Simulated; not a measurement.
A set of 12 reactions (substitution), with CCSD(T)/CBS values in kJ/mol:

```
                                                                               reaction     ΔE
                                              `CCCCCCCCCCS` + H₂S → `SCCS` + `CCCCCCCC`    5.4
               `CN([SiH3])[SiH2]F` + `[OH][Mg][SH]` → `C[O][Mg][SH]` + `F[SiH2]N[SiH3]`   17.5
`C[CH2][Al]([F])[Br]` + `C[O][GeH]([OH])[O]C` → `CC[O][GeH]([O]C)[O]C` + `[F][AlH][Br]`   80.9
                      `CCO[Si](C)(F)Cl` + `C=CC(=O)O` → `C=CC(=O)OCC` + `C[Si](O)(F)Cl`  -12.0
                                                    `CSBS` + `NC#CO` → `COC#CN` + `SBS`   34.7
                                                      `C#CCS` + CH₃OH → `C#COC` + CH₃SH   55.7
`C[O][Y]([OH])[OH]` + `[NH2][Al]([F])[SH]` → `C[S][Al]([NH2])[F]` + `[OH][Y]([OH])[OH]`  -33.9
                                                  `ClCC1=CN1` + H–F → `FCCl` + `C1=CN1`   70.6
                                `C=C[SiH2][AlH2]` + `COCO` → `C=COCOC` + `[AlH2][SiH3]`   50.4
                                              `CCCCNCCCC` + `CCS` → `CCCSCC` + `CCCCNC`    5.1
                            `CB(Cl)OC(C)=O` + `C=C1C=C1O` → `C=C1C=C1OC` + `CC(=O)OBCl`   94.4
                                                  `CCCCNCCCC` + H₂S → `CCCS` + `CCCCNC`   13.9
```

Gas-phase electronic energies from the program, PBE0-D4/def2-TZVP geometries. CBS: MP2 limit from def2 TZ/QZ plus the TZ coupled-cluster correction, frozen cores. This one scheme is used for every species. Functionals use def2-TZVPP. B3LYP here is the variant with VWN-RPA as its local correlation; programs differ in this. Elements past krypton have def2 core potentials. For Br, Ge, Mg, Y outer-core shells are correlated without core-valence functions, which leaves a few kJ/mol of doubt a bond. Scalar relativity is left out up to krypton. Each species was taken in one conformer, which may not be the lowest.

(1) Give the mean, mean absolute and largest difference (level minus CCSD(T)/CBS, kJ/mol) for: PBE-D4, PBE0-D4, B3LYP-D4, B2PLYP, PBE, r2SCAN, B3LYP, HF/def2-TZVPP, CCSD(T)/def2-TZVPP, HF/def2-QZVPP, MP2/def2-QZVPP, SCS-MP2/def2-QZVPP, MP2/CBS(def2), CCSD/CBS(def2). (Best estimate.)

The largest T1 diagnostic in the set is 0.015, for `C=CC(=O)O` (customary mark 0.02).

CCSD(T)/CBS is a level of theory with its own doubt, and the functionals carry their triple-zeta basis error, so these figures describe this set and don't rank the functionals.

Answers

(1) The program gave:
```tsv
level	mean	mean absolute	largest
PBE-D4	-3.4	4.8	-14.6
PBE0-D4	-1.7	3.7	-11.5
B3LYP-D4	-4.3	6.1	-12.4
B2PLYP	-3.7	5.0	-9.7
PBE	-4.4	5.8	-16.0
r2SCAN	-3.8	5.4	-14.3
B3LYP	-5.8	8.3	-17.9
HF/def2-TZVPP	-6.7	11.6	-24.0
CCSD(T)/def2-TZVPP	-0.8	3.0	7.0
HF/def2-QZVPP	-6.7	11.8	-24.0
MP2/def2-QZVPP	1.7	3.9	11.6
SCS-MP2/def2-QZVPP	-0.8	1.6	-4.7
MP2/CBS(def2)	2.1	5.2	13.1
CCSD/CBS(def2)	0.1	1.2	-2.5
```

Wall-clock times of runs on species here (2 to 33 atoms): PBE-D4/def2-TZVPP single point (45 runs), 0.2 to 8.5 s each on 2 to 11 threads, plus one NVIDIA H100 GPU for 11 of the runs; B3LYP-D4/def2-TZVPP single point (45 runs), 0.25 to 14 s each on 2 to 11 threads, plus one NVIDIA H100 GPU for 11 of the runs; CCSD(T)/def2-TZVPP single point (45 runs), 0.25 s to 7.4 min each on 2 to 11 threads, plus one NVIDIA H100 GPU for 15 of the runs; PBE0-D4/def2-TZVP vibrational analysis (27 runs), 1.2 s to 4 min each on 2 to 4 threads, plus one NVIDIA H100 GPU for one of the runs. They ran on various AMD EPYC, Arm Neoverse and Intel Xeon processors (where recorded). Some hosts and some GPUs were shared, and the program was a development build.
